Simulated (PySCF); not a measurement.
# NQR parameters of TcCl(CO)5, C5ClO5Tc

Bonds: Tc1-Cl2 2.461 Å, Tc1-C3 1.923 Å, Tc1-C5 1.999 Å, Tc1-C7 1.998 Å, Tc1-C9 1.998 Å, Tc1-C11 1.999 Å, C3-O4 1.146 Å, C5-O6 1.135 Å, C7-O8 1.135 Å, C9-O10 1.135 Å, C11-O12 1.135 Å.

Level of theory for the field gradients with picture change: PBE0/pcSseg-1 (x2c-TZVPall-2c with s functions decontracted on Tc), spin–orbit X2C-1e with SNSO screening, no solvent, Gaussian nuclear model, PBE0-D3(BJ)/def2-SVP geometry (PySCF 2.14 with density-fitted X2C routines).

Quadrupole moments (barn): 99Tc -0.129, 35Cl -0.08165, 17O -0.02558. Density functionals give field gradients at transition metals only roughly, most of all for d10 centres.

(1) Give Vzz, the asymmetry η and eQq/h.

(2) Where would the pure NQR of 35Cl at Cl2 lie?

(3) What do the heavy atoms' gradients become without picture change?

Results:

(1) 
```json
{"nucleus": "99Tc", "atoms": "Tc1", "Vzz (au)": "0.223", "η": "0.00", "eQq/h (MHz)": "-6.77"}
{"nucleus": "35Cl", "atoms": "Cl2", "Vzz (au)": "2.380", "η": "0.00", "eQq/h (MHz)": "-45.7"}
{"nucleus": "17O", "atoms": "O4", "Vzz (au)": "-0.160", "η": "0.00", "eQq/h (MHz)": "0.96"}
{"nucleus": "17O", "atoms": "O6/O8/O10/O12", "Vzz (au)": "-0.352", "η": "0.16", "eQq/h (MHz)": "2.11"}
```

(2) I = 3/2: ν = ½|eQq/h|(1 + η²/3)^½ = 23 MHz, an estimate for the free molecule; solids mostly lie some per cent lower.

(3) 
| atoms | with picture change | without |
| --- | --- | --- |
| Tc1 | 0.223 | 0.265 |

Vzz in au. Without picture change the untransformed operator acts on decoupled orbitals, whose amplitude near the nucleus is too large.

Timing: the PySCF run behind this (12 atoms in its input) took 7.7 min of wall time on one thread of Intel Xeon Platinum 8488C, with a peak memory of 2.1 GiB. The host was shared, so the time is rough.
